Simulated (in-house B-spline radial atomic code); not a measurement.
# Response and correlation of Cm66+

Closed shell [Ar] 3d10 4s2. Computed with a B-spline radial code for spherical atoms: Dirac-Hartree-Fock, relativistic RPA (time-dependent Dirac-Hartree-Fock) for the response and second-order many-body perturbation theory for correlation, no-pair Dirac-Coulomb Hamiltonian, finite nucleus.

Command:
```bash
python run_mb.py task.json out
```
Settings (nuclear radius in fm, box in bohr, cutoff in hartree):
```
basis_form          2
Z                   96
core_configuration  [Ar] 3d10 4s2
rms_radius          5.81532
mass_number         247
speed_of_light      137.036
box_radius          1.557
lmax                7
intervals           54
virtual_cutoff      230400.0
```

Cost of the run: 4.9 s on 1 thread of Intel(R) Xeon(R) Platinum 8259CL CPU @ 2.50GHz (shared host).

```csv
"multipole (bohr³, bohr⁵, bohr⁷)",uncoupled,coupled RPA
dipole,0.0071051,?
quadrupole,0.00019332,0.00020347
octupole,1.1747e-05,1.2248e-05
```

**Question.** What is the coupled dipole polarisability?

**Answer.** 0.0078076 atomic units, +10 % against the uncoupled value.

**Question.** Which subshells carry the dipole polarisability?

**Answer.** 4s1/2 95.2 %, 3d5/2 2.4 %, 3d3/2 1.4 %.

**Question.** What does the dipole shielding factor come to?

**Answer.** The dipole shielding factor is 0.310, against the exact N/Z = 30/96 = 0.312 of the non-relativistic theorem.

Dipole polarisability at imaginary frequency:

```tsv
u (Eh)	α(iu) (bohr³)
0	0.007808
11	0.003868
27.4	0.001905
54.8	0.0009857
82.3	0.0006904
110	0.0005358
165	0.0003594
219	0.000258
274	0.0001919
384	0.0001167
548	6.564e-05
823	3.251e-05
1100	1.93e-05
1650	9.116e-06
2740	3.475e-06
5480	9.028e-07
```

**Question.** What dispersion coefficients follow for two such ions (the dispersion part alone)?

**Answer.** C6 = (3/π)∫α(iu)²du = 0.0005808 hartree·bohr⁶ and C8 = 0.000125 hartree·bohr⁸.

Lowest J = 1 odd-parity excitations:

```tsv
energy (eV)	oscillator strength	leading channel	weight
150.79	0.126	4s1/2 → p1/2	0.998
572.88	1.36	4s1/2 → p3/2	0.998
2124.6	0.236	4s1/2 → p1/2	1.0
2318.6	0.105	4s1/2 → p3/2	1.0
3114.7	0.0679	4s1/2 → p1/2	1.0
3221.7	0.0476	4s1/2 → p3/2	1.0
3292.6	0.204	3d3/2 → p1/2	0.999
3469	0.226	3d5/2 → p3/2	0.999
```

Second-order correlation energy by the highest angular momentum of the excited pair (hartree): s -0.03774, p -0.3067, d -0.5245, f -0.664, g -0.2019, h -0.08637, i -0.03876, k -0.01955.

**Question.** What is the second-order correlation energy at the partial-wave limit?

**Answer.** The listed waves sum to -1.8795 hartree; extrapolating the increments as (l + 1/2)⁻⁴ gives -1.9194 hartree, -1.74 eV per electron.
